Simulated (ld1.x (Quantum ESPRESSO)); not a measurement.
Xe (Z = 54): PAW pseudisation with PBE, scalar-relativistic reference atom.

xenon, PAW, made with ld1.x (Quantum ESPRESSO) 7.5 (PBE, scalar-relativistic). Core [Kr] 4d10, reference 5s2 5p5.5 (charge +0.5). Waves: 5s (bound): rcut 1.35, rcutus 1.70 bohr; 5s channel at -1.45 Ry: rcut 1.35, rcutus 1.70 bohr; 5p (bound): rcut 1.45, rcutus 1.95 bohr; 5p channel at -0.5 Ry: rcut 1.45, rcutus 1.95 bohr. Local part: all-electron potential smoothed inside 1.40 bohr (lloc = -1). Core correction: Bessel-smoothed model core inside 1.55 bohr. Augmentation charge: PSQ, inside the norm-conserving radii.

All-electron outer shells of the reference configuration (PBE, scalar-relativistic, ld1.x):

```csv
shell,level (eV),outermost node (bohr),outermost maximum (bohr)
4d,-64.24,0.34,0.75
5s,-24.28,0.85,1.63
5p,-12.50,0.92,1.89
```

Question: Is a potential produced?

Answer: No. ld1.x (Quantum ESPRESSO) 7.5 stopped with "new_paw_hamiltonian: negative rho": the spherical valence density built from the smooth waves and the augmentation charge turned negative at some radius.

Run time: the run behind this lasted 0.69 s of wall time on one thread (processor not recorded).
